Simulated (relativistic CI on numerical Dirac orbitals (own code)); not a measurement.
## Sensitivity of the levels of Cn82+ to α and to the nuclear radius

These numbers are calculated, not measured: Dirac-Coulomb-Breit CI, separate exchange-only KLI orbitals for each configuration, derivatives by finite differences, unscaled Slater integrals, QED left out (own radial code, finite nucleus).

Configuration list (outside the closed core [Ar] 3d10): 4s2, 4s 4p, 4p2, 4s 4d, 4s 4f, 4d2, 4f2, 4p 4d. Levels of other configurations are missing.

With x = (α/α₀)² − 1 an excitation energy changes as ω = ω₀ + qx; K = 2q/ω₀ is the relative enhancement. Terms are leading LS components, so labels can repeat. The field-shift factor is F = δν/δ⟨r²⟩ for the transition from the lowest level.

Lowest level 4s2 1S_0.

| Level | ω₀ (cm⁻¹) | q (cm⁻¹) | K | F (GHz/fm²) |
| --- | --- | --- | --- | --- |
| 4s 4p 3P°_0 | 1548956 | 270800 | 0.35 | -90200 |
| 4s 4p 3P°_1 | 1676215 | 307400 | 0.367 | -90500 |
| 4p2 3P_0 | 3501794 | 650100 | 0.371 | -181000 |
| 4s 4p 3P°_2 | 9410910 | 1.401e+07 | 2.98 | -117000 |
| 4s 4p 1P°_1 | 9647567 | 1.395e+07 | 2.89 | -117000 |
| 4p2 3P_1 | 11248631 | 1.43e+07 | 2.54 | -208000 |
| 4p2 1D_2 | 11263774 | 1.429e+07 | 2.54 | -204000 |
| 4s 4d 3D_1 | 11857592 | 1.423e+07 | 2.4 | -117000 |
| 4s 4d 3D_2 | 11947168 | 1.424e+07 | 2.38 | -120000 |
| 4s 4d 3D_3 | 13259019 | 1.575e+07 | 2.38 | -116000 |
| 4s 4d 1D_2 | 13382395 | 1.575e+07 | 2.35 | -117000 |
| 4p 4d 3F°_2 | 13485119 | 1.454e+07 | 2.16 | -208000 |
| 4p 4d 3D°_1 | 13754259 | 1.455e+07 | 2.12 | -208000 |

At this charge energies of transitions that change n are usually good to better than 1 %, and those within a shell (Δn = 0) to a few per cent.
